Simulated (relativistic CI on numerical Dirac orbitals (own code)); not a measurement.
Energy levels of Db CV

Computed by Dirac equation for one electron, model QED (radiative potential, 1s self-energy scaled to tabulated hydrogen-like ionisation energies) (own radial code, finite nucleus).

CI space: 1s, 2s, 2p, 3s, 3p, 3d, 4s, 4p, 4d, 4f, 5s, 5p, 5d, 5f, 5g, 6s, 6p, 6d. Levels of other configurations are missing.

The lowest level is 1s 2S_1/2, with 100 % of that term; Hund's rules for 1s give 2S with J = 1/2, in agreement.

| No. | Configuration | Term | J | E (eV) | % | Landé g |
| --- | --- | --- | --- | --- | --- | --- |
| 1 | 1s | 2S | 1/2 | 0 | 100 | 1.531 |
| 2 | 2p | 2P° | 1/2 | 133592 | 100 | 0.541 |
| 3 | 2s | 2S | 1/2 | 133793 | 100 | 1.878 |
| 4 | 2p | 2P° | 3/2 | 142476 | 100 | 1.253 |
| 5 | 3p | 2P° | 1/2 | 161245 | 100 | 0.613 |
| 6 | 3s | 2S | 1/2 | 161304 | 100 | 1.950 |
| 7 | 3d | 2D | 3/2 | 163889 | 100 | 0.763 |
| 8 | 3p | 2P° | 3/2 | 163895 | 100 | 1.297 |
| 9 | 3d | 2D | 5/2 | 164496 | 100 | 1.166 |
| 10 | 4p | 2P° | 1/2 | 170506 | 100 | 0.637 |
| 11 | 4s | 2S | 1/2 | 170530 | 100 | 1.974 |
| 12 | 4d | 2D | 3/2 | 171601 | 100 | 0.779 |
| 13 | 4p | 2P° | 3/2 | 171603 | 100 | 1.314 |
| 14 | 4f | 2F° | 5/2 | 171859 | 100 | 0.838 |
| 15 | 4d | 2D | 5/2 | 171860 | 100 | 1.181 |
| 16 | 4f | 2F° | 7/2 | 171980 | 100 | 1.124 |
| 17 | 5p | 2P° | 1/2 | 174625 | 100 | 0.648 |
| 18 | 5s | 2S | 1/2 | 174637 | 100 | 1.984 |
| 19 | 5d | 2D | 3/2 | 175176 | 100 | 0.786 |
| 20 | 5p | 2P° | 3/2 | 175177 | 100 | 1.321 |
| 21 | 5f | 2F° | 5/2 | 175308 | 100 | 0.844 |
| 22 | 5d | 2D | 5/2 | 175309 | 100 | 1.188 |
| 23 | 5g | 2G | 7/2 | 175370 | 100 | 0.877 |
| 24 | 5f | 2F° | 7/2 | 175370 | 100 | 1.131 |
| 25 | 5g | 2G | 9/2 | 175407 | 100 | 1.099 |
| 26 | 6p | 2P° | 1/2 | 176797 | 100 | 0.654 |
| 27 | 6s | 2S | 1/2 | 176804 | 100 | 1.990 |
| 28 | 6d | 2D | 3/2 | 177111 | 100 | 0.790 |
| 29 | 6p | 2P° | 3/2 | 177112 | 100 | 1.325 |
| 30 | 6d | 2D | 5/2 | 177188 | 100 | 1.192 |

Energies count from the lowest computed level; ° marks odd parity.

Run time: a run of the calculation behind this took 1.5 s of wall time on one thread (processor not recorded).
